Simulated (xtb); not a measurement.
xtb input (GFN2-xTB) for NaF in the triplet state (the ground state is a closed-shell singlet):

```bash
xtb mol.xyz --gfn 2 --ohess tight --chrg 0 --uhf 2
```
mol.xyz:
```
2

Na    -0.48385926    -0.35372340    -0.66263815
F      0.48782146     0.41741851     0.61984362
```

End of the output (the optimisation pulls the triplet apart into a loosely bound pair of nearly neutral Na and F atoms, and the values refer to that pair):

```
           -------------------------------------------------
          | TOTAL ENERGY               -4.786854649843 Eh   |
          | TOTAL ENTHALPY             -4.782604076418 Eh   |
          | TOTAL FREE ENERGY          -4.810661922573 Eh   |
          | GRADIENT NORM               0.000069493910 Eh/α |
          | HOMO-LUMO GAP               3.169325395604 eV   |
           -------------------------------------------------

------------------------------------------------------------------------
------------------------------------------------------------------------
 total:
Note: The following floating-point exceptions are signalling: IEEE_UNDERFLOW_FLAG IEEE_DENORMAL
normal termination of xtb
 SCF:
 ANC optimizer:
 analytical hessian:
```
